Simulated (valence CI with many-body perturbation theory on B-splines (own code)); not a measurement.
## Valence orbitals of Bh LVIII

Method: configuration interaction combined with many-body perturbation theory (CI+MBPT): four valence electrons over a frozen Dirac-Fock core [Kr] 4d10, a basis of 8 s, 8 p, 9 d, 9 f, 6 g, 3 h, 2 i functions for each j, with the one-electron correlation potential Σ1, the two-electron term Σ2, the three-electron term Σ3, Breit, model QED; selected CI, second order for the rest (own B-spline code, finite nucleus).

The last digits are not significant, and no measured levels were compared; by estimate large intervals hold to a few tenths of a per cent, small ones and those within an open d or f shell to about a per cent. Core correlation moves these levels by up to 15000 cm⁻¹, and in measured spectra 5 to 20 % of such shifts remained as error; rates that hang on mixing are uncertain with them. Only levels of the ground parity were solved; by the run's estimate the other parity begins above the list, which can be wrong where configurations are misplaced. The start configuration was taken from a lighter ion of the sequence.

These are the spectroscopic orbitals of the CI (the correlating ones are not listed), shaped by the core and the other valence electrons. h is the expectation value of the core's Dirac-Fock operator, without the valence repulsion; Σ1 is computed up to l = 3 at one energy for each symmetry, that of its lowest orbital but kept below the first core excitation, so for empty shells it is not the orbital's own correlation shift; Breit and QED include the response of the core.

```tsv
Orbital	h (hartree)	Σ1 (cm⁻¹)	Breit (cm⁻¹)	QED (cm⁻¹)	⟨r⟩ (bohr)
5s1/2	-111.33	-22898	25395	18260	0.4239
6s1/2	-71.512	-8012	12510	9217	0.6610
7s1/2	-49.913	-4038	7138	5397	0.9471
5p1/2	-107.49	-22803	38184	3478	0.4257
6p1/2	-69.472	-8336	19724	1835	0.6649
7p1/2	-48.692	-4232	11145	1080	0.9561
5p3/2	-97.445	-15553	16682	3724	0.4728
6p3/2	-64.233	-6566	9020	2043	0.7210
7p3/2	-45.597	-3512	6293	1228	1.023
5d3/2	-91.738	-17107	14578	-667	0.4715
6d3/2	-61.128	-7290	8119	-347	0.7272
7d3/2	-43.723	-3929	4921	-203	1.036
5d5/2	-89.861	-15731	9743	66.2	0.4827
6d5/2	-60.117	-6775	5365	56.8	0.7404
7d5/2	-43.113	-3662	3323	41.1	1.052
4f5/2	-137.99	-33751	13237	-2747	0.2386
5f5/2	-83.401	-17562	6047	-937	0.4669
4f7/2	-136.62	-31993	5228	-1758	0.2425
5f7/2	-82.826	-16769	2711	-556	0.4710
5g7/2	-77.178		386	-416	0.4382
5g9/2	-76.987		-897	-258	0.4402
```

Among the shells of the start configuration 4f4, Σ1 is largest in size for 4f5/2, where it is 0.11 % of h.

Lowest root of each symmetry, sizes in configuration state functions:

| J | Parity | Roots | Reference | Variational | Second order | Change by selected CI (cm⁻¹) | Change by second order (cm⁻¹) |
| --- | --- | --- | --- | --- | --- | --- | --- |
| 0 | even | 4 | 14 | 9511 | 7662 | -12544 | -2 |
| 1 | even | 5 | 30 | 22547 | 10622 | -7841 | -4 |
| 2 | even | 11 | 52 | 24593 | 26416 | -9511 | -25 |
| 3 | even | 9 | 54 | 23075 | 38781 | -8173 | -73 |
| 4 | even | 12 | 59 | 23866 | 42750 | -7760 | -59 |
| 5 | even | 9 | 48 | 23093 | 41203 | -6494 | -57 |
| 6 | even | 9 | 39 | 23578 | 34053 | -7004 | -77 |
| 7 | even | 6 | 25 | 23225 | 24181 | -6844 | -51 |
| 8 | even | 6 | 18 | 23986 | 12618 | -6880 | -14 |
| 9 | even | 2 | 7 | 17711 | 8322 | -6570 | -7 |
| 10 | even | 2 | 3 | 13275 | 4131 | -6963 | -4 |

The calculation behind this took 3.3 min of wall time on one thread of Intel Xeon 6975P-C (Granite Rapids). The host was shared with other jobs.
